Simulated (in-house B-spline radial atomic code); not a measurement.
Configurations of Es³⁺, with energies counted from [Rn] (5f5/2)6 (5f7/2)4. Computed with a B-spline radial code for spherical atoms: Dirac-Hartree-Fock, average of each configuration as written, Fermi nucleus of rms radius 5.85048 fm. Energies include first-order Breit, QED and recoil terms.

Occupations are held fixed; configurations that lie above the ionisation limit could autoionise.

```tsv
configuration	E - E(ref) (eV)	highest orbital	its <r> (bohr)
[Rn] (5f5/2)5 (5f7/2)5	2.5173	5f7/2	1.096
[Rn] (5f5/2)3 (5f7/2)7	5.6254	5f7/2	1.09
[Rn] (5f5/2)3 (5f7/2)6 7s1	15.235	7s1/2	2.98
[Xe] 4f14 5d10 (5f5/2)6 (5f7/2)4 6s2 (6p1/2)1 (6p3/2)4 (6d3/2)1	41.039	6d3/2	2.256
[Xe] 4f14 (5d3/2)4 (5d5/2)5 (5f5/2)6 (5f7/2)4 6s2 6p6 (7d3/2)1	153.94	7d3/2	5.034
[Xe] 4f14 (5d3/2)4 (5d5/2)5 (5f5/2)2 (5f7/2)8 6s2 6p6 (10g9/2)1	177.21	10g9/2	34.8
```

Question: Order these further configurations by energy, lowest first.
A. [Xe] 4f14 (5d3/2)3 (5d5/2)6 (5f5/2)4 (5f7/2)6 6s2 6p6 (6g9/2)1
B. [Xe] (4f5/2)6 (4f7/2)7 5d10 (5f5/2)2 (5f7/2)8 6s2 6p6 (10d5/2)1
C. [Rn] (5f5/2)1 (5f7/2)8 10s1
D. [Xe] 4f14 5d10 (5f5/2)2 (5f7/2)8 6s2 (6p1/2)2 (6p3/2)3 (10p1/2)1
E. [Xe] (4f5/2)5 (4f7/2)8 5d10 (5f5/2)6 (5f7/2)4 6s2 6p6 (10g7/2)1

Answer: C (38.63 eV), D (54.748 eV), A (181.96 eV), B (587.88 eV), E (599.91 eV).

Question: How far above the reference does [Xe] 4f14 5d10 (5f5/2)4 (5f7/2)7 6s2 (6p1/2)1 (6p3/2)4 lie?

Answer: 37.125 eV; its least bound orbital is 5f7/2 with <r> = 1.108 bohr.

Run times: 13 timed runs behind this took 1.6 to 6 s of wall time each (median 1.7 s), on one thread (processor not recorded).
